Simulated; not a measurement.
System: BiCl, net charge 0, triplet state. SMILES: [Cl][Bi]
Geometry from a B3LYP-D3(BJ)/def2-TZVP optimisation:
```
Bi
Cl 1 2.4614
```
Charge 0, spin multiplicity 3.

Quantity: vertical electron affinity (to the doublet state of charge -1; a negative value means that the extra electron is unbound and the number depends on the basis; each state is the SCF solution reached for its spin), in eV. Cores are frozen in MP2, double hybrids, RPA and coupled cluster. Open shells: UHF or UKS. Spin-orbit coupling is left out. The frozen core is the preceding noble-gas configuration, with the filled d and f shells of earlier blocks. Past Kr the def2 sets carry scalar-relativistic core potentials. Rows without aug- sets lack part of the diffuse shells that anions need, so they hang on the basis. 

```json
[
 {"level": "r2SCAN/def2-TZVPD", "program": "unnamed code", "vertical electron affinity (eV)": "1.11"},
 {"level": "B3LYP/def2-TZVPD", "program": "unnamed code", "vertical electron affinity (eV)": "1.30"},
 {"level": "BHLYP/def2-TZVPD", "program": "unnamed code", "vertical electron affinity (eV)": "1.19"},
 {"level": "CCSD/def2-SVPD", "program": "unnamed code", "vertical electron affinity (eV)": "0.72"},
 {"level": "CCSD/def2-TZVPPD", "program": "unnamed code", "vertical electron affinity (eV)": "1.03"},
 {"level": "CCSD/def2-QZVPPD", "program": "unnamed code", "vertical electron affinity (eV)": "1.14"}
]
```
